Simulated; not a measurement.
The gradient vanishes at this geometry of [BH4]− (point group C4v).

```xyz
5

B      0.0000     0.0000     0.6488
H      0.9788     0.0000    -0.1622
H      0.0000     0.9788    -0.1622
H     -0.9788     0.0000    -0.1622
H      0.0000    -0.9788    -0.1622
```
Charge -1, spin multiplicity 1.

Task: A frequency calculation with PBE/def2-TZVPD, restricted as run follows. What does it show?

Result: Saddle of order 3, 760i, 760i, 664i cm⁻¹. Harmonic wavenumbers (cm⁻¹): 760i, 760i, 664i, 942, 1009, 2087, 2208, 2208, 2298. The lowest imaginary mode moves mainly H2, H4, H3, H5. Stepping along it and relaxing lowers the energy by 93.5 kcal/mol: the bonds are kept, in a shape that is tetrahedral (that point against this one: sorted bond angles differing by up to 44°), and the point group is then Td (minimum).
